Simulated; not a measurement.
Consider the formal exchange of groups at a B–C bond: `BCCO` + `CBCOC` → `BCBC` + `COCCO`.

Program: an electronic-structure code. Geometries: PBE0-D4/def2-TZVP. ΔE: electronic, gas phase. CCSD(T)/CBS adds triple-zeta CCSD(T) − MP2 to the extrapolated MP2 energy (def2 sets, frozen cores). DFT in def2-TZVPP. B3LYP here is the variant with VWN-RPA as its local correlation; programs differ in this. One conformer a species, not always the lowest.

```json
{"level": "PBE-D4", "ΔE (kJ/mol)": "-35.1", "difference from CCSD(T)/CBS": "2.5"}
{"level": "r2SCAN-D4", "ΔE (kJ/mol)": "-37.3", "difference from CCSD(T)/CBS": "0.3"}
{"level": "B3LYP-D4", "ΔE (kJ/mol)": "-33.7", "difference from CCSD(T)/CBS": "3.9"}
{"level": "ωB97M-V", "ΔE (kJ/mol)": "-35.5", "difference from CCSD(T)/CBS": "2.1"}
{"level": "PBE", "ΔE (kJ/mol)": "-34.1", "difference from CCSD(T)/CBS": "3.5"}
{"level": "PBE0", "ΔE (kJ/mol)": "-34.9", "difference from CCSD(T)/CBS": "2.7"}
{"level": "SCS-MP2/def2-TZVPP", "ΔE (kJ/mol)": "-38.0", "difference from CCSD(T)/CBS": "-0.4"}
{"level": "CCSD(T)/def2-TZVPP", "ΔE (kJ/mol)": "-38.3", "difference from CCSD(T)/CBS": "-0.7"}
{"level": "SCS-MP2/def2-QZVPP", "ΔE (kJ/mol)": "-37.6", "difference from CCSD(T)/CBS": "0.0"}
{"level": "MP2/CBS(def2)", "ΔE (kJ/mol)": "-39.4", "difference from CCSD(T)/CBS": "-1.8"}
{"level": "CCSD(T)/CBS", "ΔE (kJ/mol)": "-37.6", "difference from CCSD(T)/CBS": "0"}
```

Largest T1 diagnostic among the species: 0.011.

In def2-TZVPP, CCSD(T) changes the Hartree–Fock value by −6.2 kJ/mol (the triples alone add −1.4 kJ/mol) and MP2 changes it by −8.0 kJ/mol.

CCSD(T)/CBS has its own doubt, a few kJ/mol and more with outer-core shells, so smaller differences from it don't rank the levels.

Wall times of runs on species here (11 to 14 atoms): PBE-D4/def2-TZVPP single point (4 runs), 1.6 to 3.9 s each on 2 to 4 threads; B3LYP-D4/def2-TZVPP single point (4 runs), 2.6 to 7.5 s each on 2 to 4 threads; MP2/def2-QZVPP single point (4 runs), 15 to 34 s each on 2 to 4 threads, plus one NVIDIA H100 GPU for one of the runs; PBE0-D4/def2-TZVP vibrational analysis (2 runs), 74 s to 3.3 min each on 2 threads. They ran on various AMD EPYC, Arm Neoverse and Intel Xeon processors. The hosts and some GPUs were shared with other jobs. The program was a development build.
